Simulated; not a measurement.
`S[Si@H]1O[C@@H]1Cl` at its PBE0-D4/def2-TZVP geometry, where that method's forces vanish. Charge 0, multiplicity 1.

```json
{"atom": "S1", "x (Å)": "-1.4296", "y (Å)": "0.3584", "z (Å)": "1.8079"}
{"atom": "Si2", "x (Å)": "-0.0507", "y (Å)": "-0.3353", "z (Å)": "0.3744"}
{"atom": "O3", "x (Å)": "-0.6377", "y (Å)": "-0.5349", "z (Å)": "-1.1673"}
{"atom": "C4", "x (Å)": "0.3472", "y (Å)": "0.5287", "z (Å)": "-1.1615"}
{"atom": "Cl5", "x (Å)": "1.7957", "y (Å)": "0.1700", "z (Å)": "-2.0973"}
{"atom": "H6", "x (Å)": "-0.8139", "y (Å)": "-0.3019", "z (Å)": "2.8037"}
{"atom": "H7", "x (Å)": "0.8471", "y (Å)": "-1.3683", "z (Å)": "0.9232"}
{"atom": "H8", "x (Å)": "-0.0581", "y (Å)": "1.4833", "z (Å)": "-1.4831"}
```

For each bond, give half the difference of the two atoms' forces along it (eV/Å; positive pushes the atoms apart) under PBE-D4, r2SCAN-D4, B3LYP-D4, ωB97M-V in def2-TZVPP. (Best estimate.)

The program gave:
```csv
bond,length (Å),PBE-D4,r2SCAN-D4,B3LYP-D4,ωB97M-V
S1–Si2,2.106,0.02,0.02,0.13,0.05
S1–H6,1.344,0.25,0.00,-0.03,-0.10
Si2–O3,1.662,0.70,0.23,0.17,0.05
Si2–C4,1.807,0.32,0.10,0.11,0.07
Si2–H7,1.475,-0.09,-0.08,-0.17,-0.18
O3–C4,1.450,0.54,0.33,0.32,0.22
C4–Cl5,1.761,0.17,0.20,0.30,0.12
C4–H8,1.086,0.02,-0.12,-0.23,-0.19
```

B3LYP here is the variant with VWN-RPA as its local correlation; programs differ in this.

Wall-clock times of runs on this molecule (8 atoms): PBE-D4/def2-TZVPP single point, 2.2 s; PBE0-D4/def2-TZVPP single point, 2.9 s; r2SCAN-D4/def2-TZVPP single point, 4.4 s; B97M-V/def2-TZVPP single point, 9 s; PBE0-D4/def2-TZVP relaxation, 42 s; PBE0-D4/def2-TZVP vibrational analysis, 1.8 min. They ran on 4 threads of Arm Neoverse V2. The hosts were shared with other jobs. The program was a development build.
